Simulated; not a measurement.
Results of a calculation; reference values are marked as such.
Problem. These are the eigenvalues of the occupied orbitals of an atom or ion with whole-number occupations (eV). Level of theory: scalar-relativistic Kohn-Sham, SCAN, spin-unpolarised, spherical densities, finite nucleus; meta-GGA in the generalised Kohn-Sham scheme; Fermi nuclear charge, rms radius of each element as measured or else 0.836 A^(1/3) + 0.57 fm (a radial shooting solver on a logarithmic mesh with Libxc functionals).

| orbital | eigenvalue |
|---|---|
| 1s | -139136.1 |
| 2s | -26819.99 |
| 2p | -21655.20 |
| 3s | -6948.426 |
| 3p | -5534.165 |
| 3d | -4439.312 |
| 4s | -1856.282 |
| 4p | -1394.457 |
| 4d | -975.4064 |
| 4f | -550.2618 |
| 5s | -428.9965 |
| 5p | -281.9412 |
| 5d | -138.9994 |
| 6s | -63.4751 |
| 6p | -30.5726 |
| 5f | -10.2552 |
| 7s | -8.2985 |
| 7f | -0.3264 |

Which element is it, and in what charge state? The configuration may be excited.

Solution. Z = 99, einsteinium, charge 0: Es in [Rn] 5f11 7s1 7f1. The list shows which subshells hold electrons but not how many an open one holds; the 1s level, -5113.2 hartree, gives Z - s = 101.1 by -(Z - s)^2/2, which with screening and relativity narrows Z to a few neighbours, and the depths of the outer levels then fix element, charge and occupations together.

Timing: the run behind this took 0.2 s of wall time on one thread of Arm Neoverse V2. The host was shared with other jobs.
